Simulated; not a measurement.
Question: These are the eigenvalues of the occupied orbitals of an atom or ion with whole-number occupations (eV). All-electron calculation, scalar-relativistic Kohn-Sham, BLYP, spin-polarised, spherical densities, finite nucleus; Fermi nuclear charge, rms radius of each element as measured or else 0.836 A^(1/3) + 0.57 fm. Program: a radial shooting solver on a logarithmic mesh with Libxc functionals.

1s up: -182996.1
1s down: -182996.1
2s up: -36966.25
2s down: -36966.06
2p up: -28156.20
2p down: -28156.03
3s up: -9897.602
3s down: -9897.518
3p up: -7540.489
3p down: -7540.404
3d up: -6051.281
3d down: -6051.143
4s up: -2836.889
4s down: -2836.721
4p up: -2073.561
4p down: -2073.408
4d up: -1506.660
4d down: -1506.480
4f up: -972.1283
4f down: -971.9545
5s up: -764.2968
5s down: -763.9123
5p up: -511.6728
5p down: -511.3239
5d up: -307.3120
5d down: -306.9491
6s up: -182.4295
6s down: -181.0234
5f up: -120.0410
5f down: -119.3621
6p up: -116.0090
6p down: -113.5372
6d up: -64.2373
7s up: -59.2572

Which element is it, and in what charge state? The configuration may be excited. Open shells, if any, are filled with parallel spins first.

Answer: Z = 110, darmstadtium, charge +5: Ds5+ in [Rn] 5f14 6d4 7s1. The list shows which subshells hold electrons but not how many an open one holds; the 1s level, -6725 hartree, gives Z - s = 116.0 by -(Z - s)^2/2, which with screening and relativity narrows Z to a few neighbours, and the depths of the outer levels then fix element, charge and occupations together.

Cost: the calculation behind this took 0.36 s on one thread (processor not recorded).
